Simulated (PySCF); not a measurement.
PySCF input:

```python
from pyscf import gto, scf, dft

mol = gto.M(
    atom='''
    Ge    0.20970819   -0.16279412    0.26906881
    O     0.90778365    0.08363465   -1.24146200
    F    -1.55254792    0.50448164    0.14683270
    ''',
    basis='def2-tzvpd',
    charge=-1,
    spin=0,
    verbose=4,
)

mf = dft.RKS(mol, xc='tpssh').density_fit(auxbasis='def2-universal-jkfit')
mf.grids.level = 3
mf.conv_tol = 1e-9
mf.max_cycle = 100
mf.max_memory = 1500
mf.kernel()
if not mf.converged:
    mf = mf.newton()
    mf.kernel(mf.make_rdm1())
mf.analyze()
```

### Question
What final total energy does it print?

### Answer
-2252.21044 Eh (TPSSh/def2-TZVPD).
